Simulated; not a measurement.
Ne I, 10 electrons, occupied as 1s1.5 2s2 2p6 3p0.5 (fractional occupations, a model configuration).

Calculated with a radial shooting solver on a logarithmic mesh with Libxc functionals: non-relativistic Kohn-Sham, LDA (Slater exchange, Perdew-Wang correlation), spin-polarised, spherical densities, point nucleus; open shells are filled with parallel spins first.

Energy parts (hartree):
part                      energy
total                 -112.73068
kinetic                112.26458
electron-nucleus      -274.09301
Hartree                 59.72653
exchange-correlation   -10.62878

Orbitals (lengths in bohr, moments of r in powers of bohr; r(90%) holds 90 % of the orbital's charge):
1s up: occ. 1; eigenvalue (hartree) -32.30125; <r^2> 0.03276; <1/r> 9.707; <r> 0.1560; r(90%) 0.279
1s down: occ. 0.5; eigenvalue (hartree) -31.69187; <r^2> 0.03328; <1/r> 9.645; <r> 0.1572; r(90%) 0.281
2s up: occ. 1; eigenvalue (hartree) -1.66151; <r^2> 0.9032; <1/r> 1.705; <r> 0.8617; r(90%) 1.39
2s down: occ. 1; eigenvalue (hartree) -1.63317; <r^2> 0.9192; <1/r> 1.691; <r> 0.8693; r(90%) 1.40
2p up: occ. 3; eigenvalue (hartree) -0.83329; <r^2> 1.011; <1/r> 1.579; <r> 0.8757; r(90%) 1.53
2p down: occ. 3; eigenvalue (hartree) -0.81092; <r^2> 1.039; <1/r> 1.557; <r> 0.8877; r(90%) 1.55
3s up: occ. 0; eigenvalue (hartree) -0.08040; <r^2> 32.09; <1/r> 0.2558; <r> 5.178; r(90%) 8.26
3s down: occ. 0; eigenvalue (hartree) -0.06932; <r^2> 32.70; <1/r> 0.2576; <r> 5.202; r(90%) 8.39
3p up: occ. 0.5; eigenvalue (hartree) -0.03443; <r^2> 76.25; <1/r> 0.1539; <r> 8.087; r(90%) 12.5
3p down: occ. 0; eigenvalue (hartree) -0.02496; <r^2> 92.00; <1/r> 0.1425; <r> 8.838; r(90%) 13.8
3d up: occ. 0; eigenvalue (hartree) -0.00444; <r^2> 227.3; <1/r> 0.08368; <r> 14.00; r(90%) 21.2

The highest occupied level is 3p up at -0.937 eV. The configuration is held as typed, so some empty levels lie below it. The density falls to 0.001 e/bohr^3 at r = 2.78 bohr. The spin density at the nucleus is 152.4 e/bohr^3 (1s 152.2, 2s 0.3), a Fermi contact field of 7.99e+03 T. Summed over all electrons, <r^2> = 46.15 bohr^2, which gives a Langevin (diamagnetic) susceptibility term of -36.6 x 10^-6 cm^3/mol.

Time and hardware: the run behind this needed 0.12 s of wall time on one thread (processor not recorded).
